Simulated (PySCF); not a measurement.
A side-by-side comparison of computed properties.

First species: C2H10O3Si2.
Geometry (GFN2-xTB, Å), atoms numbered from 1 in this order:
```xyz
17
C2H10O3Si2 angstrom
C     -2.969    1.202    0.726
O     -1.799    0.466    0.895
Si    -0.954   -0.261   -0.263
O      0.199   -0.936    0.649
C      1.244   -1.685    0.174
O      2.427   -0.996    0.108
Si     2.761    0.521   -0.375
H     -3.265    1.596    1.699
H     -2.812    2.031    0.033
H     -3.769    0.572    0.332
H     -0.439    0.689   -1.253
H     -1.723   -1.299   -0.961
H      1.006   -2.090   -0.823
H      1.398   -2.525    0.868
H      2.395    0.717   -1.783
H      4.201    0.473   -0.170
H      2.092    1.538    0.434
```

Second species: C5H10ClFO2S.
Atom-mapped SMILES: `[CH3:1][C@@H:2]([F:3])[C:4]([CH3:5])([CH3:6])[S:7](=[O:8])(=[O:9])[Cl:10]` (hydrogens: H11, H12, H13 on C1; H14 on C2; H15, H16, H17 on C5; H18, H19, H20 on C6)

Levels: PBE0/pcSseg-1 for dipole moment, HOMO energy, LUMO energy and HOMO–LUMO gap; GFN2-xTB for rotational constant A and rotational constant C. Geometries: GFN2-xTB. Each structure is a single optimised conformer of the isolated species, non-relativistic unless stated. Electronic properties by PySCF.

Dipoles, sizes and rotational constants follow the conformer. The torsions of the flexible species, by atom-mapped SMILES:
- `[CH3:1][O:2][SiH2:3][O:4][CH2:5][O:6][SiH3:7]`: C1–O2–Si3–O4 -178°, O2–Si3–O4–C5 -179°, Si3–O4–C5–O6 101°, O4–C5–O6–Si7 -42°
- `[CH3:1][C@@H:2]([F:3])[C:4]([CH3:5])([CH3:6])[S:7](=[O:8])(=[O:9])[Cl:10]`: C1–C2–C4–C5 -72°, C2–C4–S7–O8 -42°

```
             property   column X   column Y
        dipole moment     5.05 D     2.44 D
          HOMO energy   -8.84 eV   -8.05 eV
          LUMO energy   -1.36 eV    0.21 eV
        HOMO–LUMO gap    7.48 eV    8.26 eV
rotational constant A  1.415 GHz  3.885 GHz
rotational constant C  0.745 GHz  0.731 GHz
```

Task: Which column belongs to which species?

Result: Column X is the second species and column Y the first. The first has 17 atoms and 74 electrons, the second 20 and 98.

Task: How does each property change from the first species to the second?

Result: dipole moment +2.61 D; HOMO energy -0.79 eV; LUMO energy -1.57 eV; HOMO–LUMO gap -0.78 eV; rotational constant A -2.470 GHz; rotational constant C +0.014 GHz.

On the first: The dipole equals about 8.1 × 10⁻³⁰ C·m (1 D = 3.33564 × 10⁻³⁰ C·m).

On the second: The dipole matches unit charges of opposite sign 1.05 Å apart (1 e·Å = 4.8032 D). A dipole of 5.05 D is allowed in C1, and pure rotational transitions are dipole-allowed.

Timing: of two timed runs behind this (PBE0/pcSseg-1 NMR shielding; inputs of 17 to 20 atoms), the shorter took 44 s of wall time and the longer 63 s, on one thread of AMD EPYC or Arm Neoverse V2. The hosts were shared, so the times are rough.
